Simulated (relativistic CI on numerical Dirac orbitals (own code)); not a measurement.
Radial Dirac CI calculation of Cf VIII: levels, rates and radial parameters.

Command:

```sh
python run_levels.py task.json out
```

Input:

```
atom Cf  Z=98  charge=7  electrons=91
nucleus A=251  rms_radius_fm=5.8435
hamiltonian dirac-coulomb  breit=on  qed=on  c_scale=1
orbitals kli  potential=per-configuration
slater_scale 1
correlation none
mixing on
configurations
  [Rn] 5f5
  [Xe] 4f14 5d10 5f7 6s2 6p4
  [Xe] 4f14 5d10 5f6 6s2 6p5
  [Xe] 4f14 5d10 5f5 6s2 6p5 6d
end
```

Hardware: one thread of Neoverse-V2, on a shared host. Rates were computed among at most 500 levels.

Problem. How large is the problem, and how long does it take?

Solution. 17551 determinants at the lowest M give 17551 levels; 36 SCF iterations in all; about 270 s of CPU and 1.2 GiB at the peak.
